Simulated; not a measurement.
**Nudged elastic band run: H₆O₂SSi**

The input (input.yaml):

```yaml
crystal:
  periodic: [false, false, false]
  atoms:
    - { symbol: Si, position_ang: [0.274916, -1.189018, -0.703344] }
    - { symbol: S, position_ang: [1.156131, -0.72689, 1.233864] }
    - { symbol: H, position_ang: [1.31899, -1.72325, -1.615333] }
    - { symbol: H, position_ang: [-0.714475, -2.24555, -0.343374] }
    - { symbol: O, position_ang: [-0.36059, 0.157509, -1.396952] }
    - { symbol: H, position_ang: [-0.621399, 1.010936, 1.286803] }
    - { symbol: O, position_ang: [-1.287214, 1.488193, 0.761168] }
    - { symbol: H, position_ang: [2.112424, 0.084563, 0.728135] }
    - { symbol: H, position_ang: [-0.856589, 0.730136, -0.768419] }
    - { symbol: H, position_ang: [-1.022394, 2.413273, 0.81755] }
magnetization:
  spin_polarized: true
basis:
  gaussian: { orbitals: def2-SVP }
hamiltonian:
  xc: pbe0
  dispersion: d4
neb:
  order_check: false
  images: 7
  f_tol: 0.03
  max_iterations: 60
  final_atoms:
    - { symbol: Si, position_ang: [-0.38674987, -0.2739449, -0.82731195] }
    - { symbol: S, position_ang: [1.52168613, -0.72258385, 2.43243728] }
    - { symbol: H, position_ang: [1.03420623, -0.31683066, -1.25820581] }
    - { symbol: H, position_ang: [-0.85257586, -1.52123185, -0.16945879] }
    - { symbol: O, position_ang: [-1.22637069, 0.04169716, -2.22379359] }
    - { symbol: H, position_ang: [0.57981027, 0.12360601, 1.95215532] }
    - { symbol: O, position_ang: [-0.63440046, 0.91297012, 0.32670747] }
    - { symbol: H, position_ang: [2.5223274, -0.01237532, 1.87144094] }
    - { symbol: H, position_ang: [-2.18398583, -0.03734143, -2.18183212] }
    - { symbol: H, position_ang: [-0.37414732, 1.80593671, 0.07795925] }
  initial_path:
    images:
      - { positions_ang: [[0.274916, -1.189018, -0.703344], [1.156131, -0.72689, 1.233864], [1.31899, -1.72325, -1.615333], [-0.714475, -2.24555, -0.343374], [-0.36059, 0.157509, -1.396952], [-0.621399, 1.010936, 1.286803], [-1.287214, 1.488193, 0.761168], [2.112424, 0.084563, 0.728135], [-0.856589, 0.730136, -0.768419], [-1.022394, 2.413273, 0.81755]] }
      - { positions_ang: [[0.18718591, -1.06110859, -0.66147158], [1.20680792, -0.71186044, 1.31120764], [1.2637112, -1.59188217, -1.51584416], [-0.80118023, -2.08431627, -0.2622635], [-0.39271277, 0.1776136, -1.50154577], [-0.47805847, 0.8678033, 1.36498412], [-1.19108955, 1.30430789, 0.74863118], [2.12620232, 0.13570124, 0.82097452], [-0.96471445, 0.73681661, -1.03570111], [-0.95635189, 2.22682681, 0.73112665]] }
      - { positions_ang: [[0.09945582, -0.93319918, -0.61959916], [1.25748485, -0.69683087, 1.38855127], [1.2084324, -1.46051433, -1.41635532], [-0.88788545, -1.92308254, -0.181153], [-0.42483555, 0.19771821, -1.60613954], [-0.33471794, 0.7246706, 1.44316525], [-1.09496509, 1.12042278, 0.73609437], [2.13998064, 0.18683948, 0.91381405], [-1.07283989, 0.74349722, -1.30298322], [-0.89030978, 2.04038062, 0.64470329]] }
      - { positions_ang: [[0.01172572, -0.80528977, -0.57772673], [1.30816177, -0.68180131, 1.46589491], [1.15315359, -1.3291465, -1.31686648], [-0.97459068, -1.76184881, -0.1000425], [-0.45695832, 0.21782281, -1.7107333], [-0.19137741, 0.5815379, 1.52134637], [-0.99884064, 0.93653768, 0.72355755], [2.15375897, 0.23797773, 1.00665357], [-1.18096534, 0.75017784, -1.57026533], [-0.82426767, 1.85393443, 0.55827994]] }
      - { positions_ang: [[-0.07600437, -0.67738036, -0.53585431], [1.3588387, -0.66677174, 1.54323855], [1.09787479, -1.19777866, -1.21737763], [-1.06129591, -1.60061508, -0.018932], [-0.48908109, 0.23792741, -1.81532707], [-0.04803688, 0.4384052, 1.59952749], [-0.90271618, 0.75265257, 0.71102073], [2.16753729, 0.28911597, 1.09949309], [-1.28909078, 0.75685845, -1.83754744], [-0.75822556, 1.66748824, 0.47185659]] }
      - { positions_ang: [[-0.15369074, -0.57652149, -0.60871872], [1.39955056, -0.68072477, 1.76553823], [1.08195765, -0.97754166, -1.22758468], [-1.0091159, -1.58076927, -0.05656369], [-0.67340349, 0.18886985, -1.9174437], [0.10892491, 0.3597054, 1.68768445], [-0.83563725, 0.79273196, 0.61494242], [2.25623482, 0.21374315, 1.29248006], [-1.51281455, 0.55830848, -1.92361861], [-0.662206, 1.70210036, 0.37338225]] }
      - { positions_ang: [[-0.23137712, -0.47566263, -0.68158313], [1.44026241, -0.6946778, 1.98783791], [1.06604051, -0.75730466, -1.23779172], [-0.95693588, -1.56092347, -0.09419539], [-0.85772589, 0.13981228, -2.01956033], [0.2658867, 0.28100561, 1.77584141], [-0.76855832, 0.83281135, 0.5188641], [2.34493235, 0.13837033, 1.48546702], [-1.73653831, 0.35975851, -2.00968978], [-0.56618644, 1.73671248, 0.27490792]] }
      - { positions_ang: [[-0.30906349, -0.37480376, -0.75444754], [1.48097427, -0.70863082, 2.2101376], [1.05012337, -0.53706766, -1.24799877], [-0.90475587, -1.54107766, -0.13182709], [-1.04204829, 0.09075472, -2.12167696], [0.42284848, 0.20230581, 1.86399837], [-0.70147939, 0.87289073, 0.42278579], [2.43362988, 0.0629975, 1.67845398], [-1.96026207, 0.16120854, -2.09576095], [-0.47016688, 1.77132459, 0.17643358]] }
      - { positions_ang: [[-0.38674987, -0.2739449, -0.82731195], [1.52168613, -0.72258385, 2.43243728], [1.03420623, -0.31683066, -1.25820581], [-0.85257586, -1.52123185, -0.16945879], [-1.22637069, 0.04169716, -2.22379359], [0.57981027, 0.12360601, 1.95215532], [-0.63440046, 0.91297012, 0.32670747], [2.5223274, -0.01237532, 1.87144094], [-2.18398583, -0.03734143, -2.18183212], [-0.37414732, 1.80593671, 0.07795925]] }
```

Launched with:

```bash
$ dft run input.yaml --threads 2 --pin off --max-ram 3072MiB --backend cpu --events-out ev --progress --plain --runs-dir out
```

Output, in part (warnings, iteration lines, the closing report on the highest movable image, with atoms numbered from 0):

```
NEB end point (image 0): max|allowed force component| = 1.242e-2 eV/Å (the criterion of neb.relax_end_points is 1.000e-2)
NEB end point (image 8): max|allowed force component| = 6.665e-3 eV/Å (the criterion of neb.relax_end_points is 1.000e-2)
NEB iter   1: max|band force component| = 3.277e0 eV/Å  barrier→ = 1.8212 eV  barrier← = 1.7720 eV  Δτ_max = 0.1999 Å  (239 SCF iters)
NEB iter   2: max|band force component| = 1.847e0 eV/Å  barrier→ = 1.4334 eV  barrier← = 1.3843 eV  Δτ_max = 0.2000 Å  (199 SCF iters)
NEB iter   3: max|band force component| = 3.348e0 eV/Å  barrier→ = 1.4644 eV  barrier← = 1.4153 eV  Δτ_max = 0.1025 Å  (204 SCF iters)
NEB iter   4: max|band force component| = 8.307e-1 eV/Å  barrier→ = 1.2858 eV  barrier← = 1.2367 eV  Δτ_max = 0.1444 Å  (193 SCF iters)
NEB iter   5: max|band force component| = 5.989e-1 eV/Å  barrier→ = 1.2326 eV  barrier← = 1.1835 eV  CI = image 4  Δτ_max = 0.1901 Å  (187 SCF iters)
NEB iter   6: max|band force component| = 4.680e-1 eV/Å  barrier→ = 1.2441 eV  barrier← = 1.1950 eV  CI = image 4  Δτ_max = 0.1744 Å  (190 SCF iters)
NEB iter   7: max|band force component| = 5.103e-1 eV/Å  barrier→ = 1.2086 eV  barrier← = 1.1595 eV  CI = image 4  Δτ_max = 0.0873 Å  (190 SCF iters)
NEB iter   8: max|band force component| = 4.289e-1 eV/Å  barrier→ = 1.1798 eV  barrier← = 1.1307 eV  CI = image 4  Δτ_max = 0.0876 Å  (177 SCF iters)
NEB iter   9: max|band force component| = 2.159e-1 eV/Å  barrier→ = 1.1622 eV  barrier← = 1.1131 eV  CI = image 4  Δτ_max = 0.1099 Å  (178 SCF iters)
NEB iter  10: max|band force component| = 7.046e-1 eV/Å  barrier→ = 1.1471 eV  barrier← = 1.0980 eV  CI = image 4  Δτ_max = 0.0554 Å  (182 SCF iters)
NEB iter  11: max|band force component| = 1.320e-1 eV/Å  barrier→ = 1.1440 eV  barrier← = 1.0949 eV  CI = image 4  Δτ_max = 0.0402 Å  (179 SCF iters)
NEB iter  12: max|band force component| = 7.761e-2 eV/Å  barrier→ = 1.1419 eV  barrier← = 1.0928 eV  CI = image 4  Δτ_max = 0.0262 Å  (177 SCF iters)
NEB iter  13: max|band force component| = 8.593e-2 eV/Å  barrier→ = 1.1427 eV  barrier← = 1.0936 eV  CI = image 4  Δτ_max = 0.0131 Å  (176 SCF iters)
NEB iter  14: max|band force component| = 7.562e-2 eV/Å  barrier→ = 1.1419 eV  barrier← = 1.0928 eV  CI = image 4  Δτ_max = 0.0262 Å  (171 SCF iters)
NEB iter  15: max|band force component| = 5.983e-2 eV/Å  barrier→ = 1.1410 eV  barrier← = 1.0918 eV  CI = image 4  Δτ_max = 0.0127 Å  (175 SCF iters)
NEB iter  16: max|band force component| = 2.810e-2 eV/Å  barrier→ = 1.1405 eV  barrier← = 1.0914 eV  CI = image 4  Δτ_max = 0.0000 Å  (362 SCF iters)
Total energy: -22885.28485181 eV, -841.0187061009 hartree
Atom 0 at    -0.070382    -0.467603    -0.491615 Å, force     0.010758    -0.008526     0.001774 eV/Å
Atom 1 at     1.050794    -0.882537     1.741850 Å, force     0.000934    -0.012142     0.003823 eV/Å
Atom 2 at     1.296708    -0.418273    -1.058720 Å, force    -0.009024    -0.004972    -0.002614 eV/Å
Atom 3 at    -0.882023    -1.678508    -0.208281 Å, force     0.004082     0.007961     0.001703 eV/Å
Atom 4 at    -0.864307     0.243730    -1.805117 Å, force     0.008739     0.012806    -0.018087 eV/Å
Atom 5 at     0.092150     0.688061     1.422267 Å, force    -0.018511     0.013032    -0.014732 eV/Å
Atom 6 at    -0.557490     0.953949     0.626139 Å, force     0.019785    -0.002479     0.015904 eV/Å
Atom 7 at     2.249477    -0.379279     1.374707 Å, force    -0.003688     0.002224    -0.001520 eV/Å
Atom 8 at    -1.813251     0.093718    -1.852768 Å, force    -0.002381    -0.004505     0.016862 eV/Å
Atom 9 at    -0.501876     1.846644     0.251637 Å, force    -0.010693    -0.003398    -0.003114 eV/Å
Dipole moment:    -0.308693     0.639297    -0.178526 e Å
```

The forces met the threshold. A vibrational analysis at the climbing image gives one clearly imaginary mode, 218i cm⁻¹: a first-order saddle point. The orbitals stay closed-shell, which can raise the energy where a bond breaks towards radicals; this wasn't checked here.

Final band (atoms are numbered from 1 in the order of the input):

| image | path coordinate (Å) | energy (eV) | Si1–S2 (Å) | H6–O7 (Å) | Si1–O7 (Å) |
| --- | --- | --- | --- | --- | --- |
| 0 | 0.00 | 0.00 | 2.18 | 0.97 | 3.43 |
| 1 | 0.87 | 0.13 | 2.18 | 0.97 | 3.34 |
| 2 | 1.75 | 0.51 | 2.19 | 0.97 | 2.98 |
| 3 | 2.62 | 1.05 | 2.29 | 0.98 | 2.26 |
| 4 | 3.50 | 1.14 | 2.53 | 1.06 | 1.87 |
| 5 | 4.02 | 0.70 | 2.78 | 1.48 | 1.75 |
| 6 | 4.54 | 0.19 | 3.20 | 1.85 | 1.69 |
| 7 | 5.05 | 0.06 | 3.59 | 2.14 | 1.68 |
| 8 | 5.57 | 0.05 | 3.80 | 2.18 | 1.67 |

The run took 4 min on 2 threads of Intel(R) Xeon(R) Platinum 8488C (Sapphire Rapids), with other jobs on the host, peak memory 0.29 GiB.
